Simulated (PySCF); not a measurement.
Geometry (Å), atoms numbered from 1 in this order:
```xyz
8

As    1.0640    1.1577    0.2484
H     2.0018    1.4105   -0.9261
H     0.0493    2.1819   -0.2928
O     0.3558   -0.3212   -0.5073
C    -0.6518   -0.9597    0.2250
H    -0.3465   -1.1989    1.2626
H    -0.8881   -1.9065   -0.2852
H    -1.5846   -0.3638    0.2754
```

Geometry: PBE0-D3(BJ)/def2-SVP; GIAO shifts from PySCF, gas phase, non-relativistic, averaged over equivalent atoms.

At wB97X-D/pcSseg-1 (100 basis functions, 5.6 s wall time on 1 thread of an Arm Neoverse V2, shared host):
```json
{"atoms": "As1", "δ (ppm)": "705.2"}
{"atoms": "H2/H3", "δ (ppm)": "5.95"}
{"atoms": "H6/H7/H8", "δ (ppm)": "3.37"}
{"atoms": "O4", "δ (ppm)": "-36.9"}
{"atoms": "C5", "δ (ppm)": "58.4"}
```

Chemical shifts δ = σref − σ; 75As (σ = 1895.54 ppm) vs AsH3; TMS for 1H (σ = 31.38 ppm), 13C (σ = 184.54 ppm); 17O (σ = 333.19 ppm) vs H2O, all at this level.

**Question.** Estimate the result of repeating the calculation with PBE0/pcSseg-1.

**Answer.** 
```
   atoms  δ at PBE0/pcSseg-1  change
     As1               702.9    -2.3
   H2/H3                5.99   +0.04
H6/H7/H8                3.40   +0.03
      O4               -30.8    +6.1
      C5                58.5    +0.1
```

Scale: AsH3 for 75As (σ = 1910.42 ppm); 1H (σ = 31.27 ppm), 13C (σ = 184.41 ppm) against TMS; H2O for 17O (σ = 334.56 ppm) (reference shieldings calculated alike).

The largest change is at O4 (oxygen bonded to C, As). Cost: 100 basis functions, 5.4 s wall time on 1 thread of an Arm Neoverse V2, shared host.

Relativistic effects, spin–orbit coupling among them, are left out; they matter for As and for the light atoms bonded to it. Experimental scales use liquid or dissolved standards, which lie at an offset from isolated H2O (liquid H2O: subtract about 36 ppm).
